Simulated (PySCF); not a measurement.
# ORD: `[Si@@H](C#C)(N)P[SiH3]`, C$_{2}$H$_{8}$NPSi$_{2}$

Molfile (atoms numbered from 1):
```
C2H8NPSi2
     RDKit          3D

 14 13  0  0  0  0  0  0  0  0999 V2000
   -1.3799   -2.6084    0.5494 C   0  0  0  0  0  0  0  0  0  0  0  0
   -1.1895   -1.4230    0.4801 C   0  0  0  0  0  0  0  0  0  0  0  0
   -0.8949    0.4030    0.2901 Si  0  0  2  0  0  4  0  0  0  0  0  0
   -2.1269    1.2876   -0.5245 N   0  0  0  0  0  0  0  0  0  0  0  0
    0.9069    0.6039   -1.0342 P   0  0  0  0  0  0  0  0  0  0  0  0
    2.5246    0.0597    0.3899 Si  0  0  0  0  0  4  0  0  0  0  0  0
   -1.5429   -3.6460    0.6209 H   0  0  0  0  0  0  0  0  0  0  0  0
   -0.7945    0.9847    1.6346 H   0  0  0  0  0  0  0  0  0  0  0  0
   -2.1126    1.3303   -1.5314 H   0  0  0  0  0  0  0  0  0  0  0  0
   -3.0743    1.2479   -0.1864 H   0  0  0  0  0  0  0  0  0  0  0  0
    1.0229    1.9674   -0.8570 H   0  0  0  0  0  0  0  0  0  0  0  0
    2.4440    0.7743    1.6676 H   0  0  0  0  0  0  0  0  0  0  0  0
    3.7918    0.3950   -0.2602 H   0  0  0  0  0  0  0  0  0  0  0  0
    2.4247   -1.3769    0.6346 H   0  0  0  0  0  0  0  0  0  0  0  0
  1  2  3  0
  2  3  1  0
  3  4  1  0
  3  5  1  0
  5  6  1  0
  1  7  1  0
  3  8  1  1
  4  9  1  0
  4 10  1  0
  5 11  1  0
  6 12  1  0
  6 13  1  0
  6 14  1  0
M  END
```

Computed, not measured: PySCF, TDDFT PBE0/aug-cc-pVDZ circular dichroism and optical rotation, one conformer, gas phase. Geometry: GFN2-xTB.

The molecule is flexible and this is one conformer; a measurement averages over conformers.

Stereocentres: Si3 R.

(1) What is the specific rotation at 633, 589.3, 546, 436, 405, 365, 355 nm?

(2) And for the mirror image at 589.3 nm?

(3) What is the molar rotation [Φ] = [α]·M/100 of the geometry above at 589.3 nm?

## Answers

(1) [α] in deg dm⁻¹ (g/mL)⁻¹:
| λ (nm) | origin-invariant length gauge | modified velocity gauge | length gauge (centre of mass) | isotropic polarisability (au) |
| --- | --- | --- | --- | --- |
| 633 | -173.2 | -168.8 | -172.7 | 118.6 |
| 589.3 | -202.8 | -197.6 | -202.2 | 119.3 |
| 546 | -240.5 | -234.5 | -239.9 | 120.2 |
| 436 | -405.3 | -395.6 | -404.4 | 123.9 |
| 405 | -484.4 | -473.0 | -483.4 | 125.6 |
| 365 | -626.8 | -612.7 | -625.8 | 128.8 |
| 355 | -672.2 | -657.2 | -671.2 | 129.8 |

(2) +202.8 deg dm⁻¹ (g/mL)⁻¹ (origin-invariant length gauge): the same size and the opposite sign.

(3) With M = 133.24 g/mol, -270.1 deg cm² dmol⁻¹ (origin-invariant length gauge).

The first excitation lies at 5.61 eV (221 nm) with R = +5.1 × 10⁻⁴⁰ esu² cm² (velocity form).

Run time: the PySCF run behind this (14 atoms in its input) took 1.7 min of wall time on one thread of Arm Neoverse V1, with a peak memory of 0.91 GiB. The host was shared, so the time is rough.
